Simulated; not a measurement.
The numbers below are computed, except where a source is named.
Te3+, configuration [Kr] 4d10 5p1 5d2 (not the ground configuration).

Code: a radial shooting solver on a logarithmic mesh with Libxc functionals. Model: scalar-relativistic Kohn-Sham, LDA (Slater exchange, Perdew-Wang correlation), spin-unpolarised, spherical densities, finite nucleus; Fermi nuclear charge, rms radius 4.7423 fm.

Energy parts (hartree):
part                        energy
total                  -6784.69292
kinetic                 7106.44829
electron-nucleus      -16349.28050
Hartree                 2626.70370
exchange-correlation    -168.56442

Orbitals (lengths in bohr, moments of r in powers of bohr):
orbital	occ.	eigenvalue (hartree)	<1/r>	<r^2>
1s	2	-1162.422	55.51	0.001050
2s	2	-179.5144	12.70	0.01697
2p	6	-161.4003	12.18	0.01341
3s	2	-36.85889	4.538	0.1190
3p	6	-30.96817	4.319	0.1192
3d	10	-22.03080	4.087	0.1045
4s	2	-7.45279	1.828	0.6593
4p	6	-5.61986	1.671	0.7646
4d	10	-2.93982	1.386	1.071
5p	1	-1.33165	0.6066	5.133
5d	2	-0.77288	0.4448	9.390

The highest occupied level is 5d at -21.031 eV. The electron density at the nucleus is 2.339e+05 e/bohr^3 (large components only). Summed over all electrons, <r^2> = 42.64 bohr^2, which gives a Langevin (diamagnetic) susceptibility term of -33.8 x 10^-6 cm^3/mol. The density falls to 0.001 e/bohr^3 at r = 4.37 bohr.

Time and hardware: the calculation behind this took 0.15 s (wall time) on one thread (processor not recorded).
